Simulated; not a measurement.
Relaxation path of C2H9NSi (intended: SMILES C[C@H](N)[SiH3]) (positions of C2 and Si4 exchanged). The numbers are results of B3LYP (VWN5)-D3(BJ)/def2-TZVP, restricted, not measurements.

```xyz
13

C     -1.0027    -1.0615    -0.1060
C      1.5051     0.0943    -0.5522
N     -0.7847     1.3507     0.2845
Si    -0.1066     0.0624     0.4151
H     -1.2654    -0.8894    -1.1720
H     -1.9396    -1.1061     0.4889
H     -0.4871    -2.0412    -0.0112
H      0.1327    -0.1298     1.4847
H     -0.1761     2.0864     0.7123
H     -1.6529     1.3258     0.8678
H      1.2199     0.3460    -1.9727
H      2.3694     1.1624    -0.0288
H      2.1880    -1.2001    -0.4104
```
Charge 0, spin multiplicity 1.

Energy above the end point at the optimiser's evaluations (trial steps that it rejected included):

```json
[
 {"evaluation": "1", "kcal/mol": "229.67"},
 {"evaluation": "2", "kcal/mol": "74.37"},
 {"evaluation": "3", "kcal/mol": "16.05"},
 {"evaluation": "4", "kcal/mol": "2.09"},
 {"evaluation": "5", "kcal/mol": "0.09"},
 {"evaluation": "6", "kcal/mol": "0.02"},
 {"evaluation": "7", "kcal/mol": "0.01"},
 {"evaluation": "8", "kcal/mol": "0.00"},
 {"evaluation": "9", "kcal/mol": "0.00"},
 {"evaluation": "10", "kcal/mol": "0.00"}
]
```

Distances along the way (Å):

| evaluation | C1–C2 | C2–N3 | C2–H8 | Si4–H11 |
|---|---|---|---|---|
| 1 | 2.80 | 2.74 | 2.47 | 2.75 |
| 2 | 2.91 | 2.85 | 2.58 | 2.58 |
| 4 | 3.05 | 2.93 | 2.71 | 2.47 |
| 6 | 3.10 | 2.91 | 2.73 | 2.48 |
| 8 | 3.11 | 2.91 | 2.72 | 2.48 |
| 10 | 3.11 | 2.91 | 2.72 | 2.48 |

Outcome: the exchange already puts Si at the centre, and the molecule relaxes with that connectivity to an isomer of the intended structure, SMILES C[SiH](C)N; minimum (Cs). The intended structure (SMILES C[C@H](N)[SiH3]) lies 43.5 kcal/mol higher at this level.
